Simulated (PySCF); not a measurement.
# Working out the ionisation energy of Rn⁺

Rn⁺ [Xe] 4f14 5d10 6s2 6p5 (2P) → Rn²⁺ [Xe] 4f14 5d10 6s2 6p4 (3P). Computed with PySCF 2.14 in aug-cc-pwCVDZ-PP with ECP60MDF (6s5p4d1f, 48 functions), with scalar relativity through the core potential. Frozen: nothing. Energies in hartree (1 hartree = 27.21139 eV):

```
            part  Rn⁺ (lower)  Rn²⁺ (upper)
             UHF  -287.139259   -286.445824
CCSD correlation    -0.491330     -0.470534
             (T)    -0.006790     -0.005964
```

Task: What does Hartree-Fock give?

Result: (-286.445824) − (-287.139259) = 0.693435 hartree = 18.869 eV.

Task: What do CCSD and CCSD(T) give?

Result: The CCSD correlation energies differ by 0.020796 hartree = 0.566 eV and the triples by 0.000826 hartree = 0.022 eV, so CCSD gives 19.435 eV and CCSD(T) 19.457 eV.

Reference: 18.99 ± 0.06 eV (theoretical estimate listed by NIST; NIST Atomic Spectra Database, ionization energies), between the lowest levels; spin-orbit coupling is absent from the calculation.

A double-zeta basis recovers only part of the correlation energy.

What remains against the reference includes basis incompleteness and higher excitations.
